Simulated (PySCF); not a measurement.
## SiGeH3Cl3O

SiGeH3Cl3O is a small molecule, neutral, singlet. The structure, one conformer, was relaxed in the gas phase by PBE0-D3(BJ)/def2-SVP. No frequency run checks that it is a minimum.

SMILES: [SiH3][O][Ge]([Cl])([Cl])[Cl]

Coordinates in Å:
```
Ge1     1.576    0.360    0.097
O2      0.206   -0.695   -0.026
Si3    -1.462   -0.520   -0.099
Cl4     3.302   -0.739   -0.460
Cl5     1.319    2.032   -1.200
Cl6     1.771    1.061    2.097
H7     -1.841    0.258   -1.313
H8     -1.949    0.190    1.120
H9     -2.031   -1.893   -0.163
```

Shieldings: GIAO PBE0/pcSseg-1. Shifts are against computed references at the same level: H TMS (σ 31.27 ppm), Si TMS (σ 352.0 ppm). Core levels by delta-SCF with SCAN, pcX-2 on the ionised atom and pcseg-1 elsewhere, spin-free X2C (2p3/2 is the spin-free 2p value less a third of a first-order spin-orbit splitting); from the vacuum level, for chosen atoms.

(1) Give the NMR and core-level values of the distinct atoms.

(2) By CAM-B3LYP/def2-SVPD (TDDFT singlets, Tamm-Dancoff triplets, ionisation by delta-SCF), where does absorption start, and what does vertical ionisation take?

Results:

(1) 
| atoms | bonded to | σ (ppm) | δ (ppm) | core level (eV) |
| --- | --- | --- | --- | --- |
| Ge1 | 3 Cl + 1 O | 1248.3 | - | - |
| O2 | 1 Ge + 1 Si | 234.1 | - | 1s 538.40 |
| Si3 | 1 O + 3 H | 381.7 | -29.7 | 2p3/2 107.98 |
| Cl4 | 1 Ge | 769.3 | - | 2p3/2 206.49 |
| Cl5 | 1 Ge | 767.4 | - | 2p3/2 206.41 |
| Cl6 | 1 Ge | 764.5 | - | 2p3/2 206.40 |
| H7 H8 H9 | 1 Si | 26.18 | 5.08 | - |

Values are those of this one static structure, with the three H of a rotating XH3 group averaged; atoms that internal rotation interchanges would show their mean in an NMR spectrum.

(2) The first singlet with intensity lies at 6.44 eV (f 0.003); what lies below it is dark. The lowest singlet lies at 6.33 eV (f 0.000), the strongest of the first 6 at 7.03 eV (f 0.070), the lowest triplet at 5.88 eV; vertical ionisation takes 11.54 eV.

Shieldings and excitations lack spin-orbit coupling, which matters at and next to atoms heavier than Zn.

Run times: 3 timed runs behind this (inputs of 9 atoms) took 30 s to 5.3 min of wall time each, on one thread of Arm Neoverse V1. Of these: PBE0/pcSseg-1 NMR shielding, 30 s; TDDFT CAM-B3LYP/def2-SVPD, 5.3 min. The times give a sense of scale, and aren't a controlled comparison. The hosts were shared with other jobs.
